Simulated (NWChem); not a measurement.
```tsv
	SMILES	formula	geometry optimised at
A	[CH3][Al]([Cl])[Br]	CH3AlBrCl	PBE0/def2-SVP
B	[CH3][Al]([F])[Cl]	CH3AlClF	PBE0/def2-SVP
C	[CH3][SbH][CH3]	C2H7Sb	PBE0/def2-SVP
D	[GaH]([CH3])[CH3]	C2H7Ga	PBE0/def2-SVP
```

**Question.** Rank by lowest singlet excitation energy, lowest first, as NWChem gives it at B3LYP/def2-SVPD, TDA; def2 core potentials past Kr.

**Answer.** D (5.09 eV), C (5.63 eV), A (5.90 eV), B (6.85 eV)
